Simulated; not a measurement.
CClF, SMILES `F[C]Cl` (charge 0, multiplicity 3).

Cartesian coordinates (Å):
```xyz
3

F     -1.2346    -0.2933     0.0000
C     -0.1601     0.4514     0.0000
Cl     1.3946    -0.1581     0.0000
```
Charge 0, spin multiplicity 3.

Give the CASSCF energy and the corrected energy for frozen-core fic-MRCISD+Q@CASSCF(2e,2o)/cc-pVTZ // PBE0-D3(BJ)/def2-TZVP.


| Quantity | Value |
|---|---|
| CASSCF energy | -596.7517 Ha |
| corrected energy | -597.3220 Ha |
| weight of the reference | 0.889 |
